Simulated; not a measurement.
`O[BH][SnH2][OH]` + `NCS` → `NCBO` + `[OH][SnH2][SH]`  (formal exchange of groups at a B–Sn bond)

Computed with an electronic-structure code on PBE0-D4/def2-TZVP structures; ΔE is electronic, products minus reactants. CCSD(T)/CBS is the MP2 limit (def2-TZVPP, def2-QZVPP) plus CCSD(T) − MP2 in def2-TZVPP, frozen cores. This one scheme is used for every species. DFT in def2-TZVPP. def2 core potentials past Kr. For Sn outer-core shells are correlated without core-valence functions, which leaves a few kJ/mol of doubt a bond. One conformer a species, not always the lowest.

`O[BH][SnH2][OH]`:

```xyz
9

O     0.971   -1.410   -0.776
B    -0.203   -0.777   -0.967
Sn   -0.639    0.909    0.482
O     0.881    1.013    1.746
H     1.142   -2.125   -1.398
H    -0.937   -1.115   -1.857
H    -0.743    2.464   -0.227
H    -2.022    0.683    1.466
H     1.550    0.359    1.532
```

`NCS`:

```xyz
8

N    -0.093    1.117   -0.201
C     0.454   -0.214   -0.065
S    -0.075   -1.034    1.460
H     0.283    1.570   -1.026
H    -1.100    1.087   -0.294
H     1.540   -0.138    0.024
H     0.241   -0.900   -0.893
H    -1.250   -1.488    0.995
```

`NCBO`:

Z-matrix (Å, degrees):
```
C
B 1 1.581
N 1 1.470 2 109.5
H 1 1.098 2 113.0 3 -128.3
H 1 1.098 2 106.3 3 117.2
O 2 1.344 1 117.0 3 -10.3
H 2 1.199 1 124.0 3 171.3
H 3 1.012 1 110.6 2 -88.7
H 3 1.011 1 112.1 2 152.2
H 6 0.977 2 106.4 1 -0.2
```

`[OH][SnH2][SH]`:

Z-matrix (Å, degrees):
```
Sn
S 1 2.398
O 1 1.964 2 108.5
H 1 1.698 2 112.7 3 113.4
H 1 1.704 2 105.9 3 -118.3
H 2 1.344 1 93.3 3 -67.0
H 3 0.960 1 112.7 2 -46.3
```

```csv
species,PBE0 energy (Eh)
`O[BH][SnH2][OH]`,-392.51922
`NCS`,-493.84656
`NCBO`,-196.43854
`[OH][SnH2][SH]`,-689.98347
```

Question: Work out ΔE.

Answer: ΔE = (-196.43854) + (-689.98347) − (-392.51922) − (-493.84656) = -0.05623 Eh = -147.6 kJ/mol. CCSD(T)/CBS gives -147.4 kJ/mol.

Largest T1 diagnostic among the species: 0.015.

From PBE to PBE0 (25 % exact exchange), in def2-TZVPP and without D4, ΔE moves by −3.2 kJ/mol.

Wall-clock times of runs on species here (7 to 10 atoms): PBE0-D4/def2-TZVPP single point (4 runs), 1.8 to 2.5 s each on 2 to 4 threads; CCSD(T)/def2-QZVPP single point, 15 s on one NVIDIA H100 GPU, with 2 threads; PBE0-D4/def2-TZVP relaxation (4 runs), 16 to 57 s each on 2 to 4 threads; PBE0-D4/def2-TZVP vibrational analysis (3 runs), 53 to 93 s each on 2 to 4 threads. They ran on various AMD EPYC, Arm Neoverse and Intel Xeon processors. The hosts and some GPUs were shared, and the program was a development build.
